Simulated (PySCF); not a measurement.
A geometry optimisation, step by step.

Mo(CO)6, C₆MoO₆ (singlet state).
Bonds: Mo1–C2, Mo1–C4, Mo1–C6, Mo1–C8, Mo1–C10, Mo1–C12, C2–O3, C4–O5, C6–O7, C8–O9, C10–O11, C12–O13.

Method: PBE0-D3(BJ)/def2-SVP geometry optimisation, gas phase, def2 core potentials past Kr (PySCF 2.14.0); density fitting, grid level 1; the optimiser is geomeTRIC in internal coordinates, started from a GFN2-xTB structure with every atom displaced at random (about 0.03 Å). 5 of its 9 geometries are shown. The frame can shift and turn from step to step; on so coarse a grid that alone can change the energy by a few meV, and forces under 0.02 eV/Å are noise.

Step 0: E = -20328.0022 eV, largest atomic force 6.480 eV/Å
```
atom  x, y, z in Å  |  force x, y, z in eV/Å
Mo1     0.063   -0.076    0.014   -1.745   4.854  -1.122
C2     -0.031   -0.012    1.975    0.208  -0.648  -1.130
O3     -0.094   -0.001    3.090   -0.191   0.243   3.328
C4      0.107    0.017   -1.988   -0.707  -0.813  -3.460
O5     -0.002    0.003   -3.144    0.483   0.318   2.171
C6      1.970    0.017   -0.004    6.403  -0.905   0.422
O7      3.145   -0.009   -0.006   -3.033   0.430  -0.121
C8     -1.931    0.003   -0.027   -6.198  -0.912   0.521
O9     -3.117   -0.012    0.034    4.660   0.353  -0.419
C10    -0.014    1.973    0.038    0.252   0.191  -0.096
O11    -0.038    3.106    0.040   -0.101   0.614   0.054
C12     0.032   -1.977    0.023    0.226   0.823  -0.131
O13    -0.060   -3.083   -0.021   -0.257  -4.548  -0.017
```

Step 2: E = -20329.0377 eV, largest atomic force 0.633 eV/Å
```
atom  x, y, z in Å  |  force x, y, z in eV/Å
Mo1     0.035   -0.016    0.005   -0.321   0.302  -0.160
C2     -0.113    0.005    2.052    0.439  -0.103   0.163
O3     -0.189    0.026    3.192   -0.107   0.013  -0.139
C4      0.082   -0.005   -2.051   -0.285  -0.008   0.249
O5      0.048    0.001   -3.190    0.110   0.008  -0.202
C6      2.082    0.017   -0.057   -0.113  -0.132   0.394
O7      3.221    0.029   -0.092    0.215   0.040  -0.099
C8     -2.024   -0.033    0.015    0.623   0.035  -0.104
O9     -3.159   -0.035    0.047   -0.566  -0.014  -0.015
C10     0.034    2.041    0.053   -0.040  -0.181  -0.131
O11     0.030    3.180    0.079    0.011   0.146   0.037
C12     0.016   -2.060   -0.008   -0.030  -0.356  -0.015
O13    -0.032   -3.203   -0.021    0.062   0.250   0.021
```

Step 4: E = -20329.0807 eV, largest atomic force 0.126 eV/Å
```
atom  x, y, z in Å  |  force x, y, z in eV/Å
Mo1     0.016   -0.006    0.000   -0.039   0.032  -0.029
C2     -0.021   -0.014    2.051    0.011   0.015   0.011
O3     -0.047   -0.012    3.192    0.000  -0.010  -0.003
C4      0.021    0.012   -2.054   -0.036  -0.009  -0.021
O5     -0.006    0.025   -3.195    0.041   0.000   0.031
C6      2.070   -0.004    0.028    0.062   0.013  -0.018
O7      3.212   -0.004    0.039   -0.070  -0.003   0.008
C8     -2.037   -0.013   -0.029   -0.103   0.011   0.046
O9     -3.179   -0.014   -0.035    0.124  -0.008  -0.022
C10     0.001    2.049    0.014    0.022  -0.013   0.012
O11    -0.009    3.190    0.027   -0.003  -0.022  -0.007
C12     0.015   -2.058   -0.007   -0.038  -0.044  -0.007
O13    -0.005   -3.200   -0.009    0.029   0.037   0.000
```

Step 6: E = -20329.0822 eV, largest atomic force 0.079 eV/Å
```
atom  x, y, z in Å  |  force x, y, z in eV/Å
Mo1     0.005   -0.003    0.002    0.011  -0.061  -0.002
C2     -0.022   -0.014    2.055    0.012   0.006  -0.010
O3     -0.043   -0.019    3.196    0.003  -0.002   0.003
C4      0.023    0.011   -2.050   -0.006   0.004   0.015
O5      0.031    0.021   -3.191    0.003  -0.003  -0.019
C6      2.059   -0.006    0.016   -0.056   0.023   0.019
O7      3.200   -0.008    0.025    0.046  -0.005  -0.005
C8     -2.045   -0.006   -0.017    0.053  -0.010  -0.017
O9     -3.186   -0.009   -0.031   -0.079   0.004   0.007
C10    -0.004    2.048    0.014    0.019   0.012   0.011
O11    -0.010    3.189    0.021   -0.003   0.011  -0.004
C12     0.010   -2.058   -0.008   -0.004   0.050   0.008
O13     0.013   -3.199   -0.011    0.000  -0.029  -0.005
```

Step 8: E = -20329.0825 eV, largest atomic force under 0.02 eV/Å
```
atom  x, y, z in Å  |  force x, y, z in eV/Å
Mo1     0.004   -0.004    0.002    0.004  -0.002   0.000
C2     -0.018   -0.015    2.054   -0.006   0.003  -0.003
O3     -0.033   -0.021    3.196    0.005  -0.001   0.003
C4      0.021    0.009   -2.051    0.001  -0.001  -0.002
O5      0.029    0.018   -3.192    0.001  -0.001   0.002
C6      2.056   -0.001    0.021   -0.002  -0.003   0.001
O7      3.198    0.000    0.031   -0.001   0.001  -0.001
C8     -2.049   -0.009   -0.019   -0.004  -0.001  -0.002
O9     -3.190   -0.013   -0.033    0.003   0.002   0.003
C10     0.000    2.049    0.013   -0.005   0.003   0.003
O11    -0.003    3.190    0.020    0.003  -0.003  -0.001
C12     0.006   -2.057   -0.008    0.002   0.012  -0.001
O13     0.008   -3.198   -0.012    0.000  -0.009  -0.001
```

Q: Summarise the path.

A: The energy falls by 24.91 kcal/mol from step 0 to step 8; nine tenths of that is first reached at step 1. It falls at every step. The largest force goes from 6.480 to under 0.02 eV/Å. Among the bonds Mo1–C12 changes most, from 1.901 to 2.053 Å; the atoms move by 0.097 Å rms after alignment.

What follows is the cost of the whole optimisation. The run took 9.1 min on one thread of an AMD EPYC, no GPU, shared host, and the process peaked at 0.97 GiB of memory.
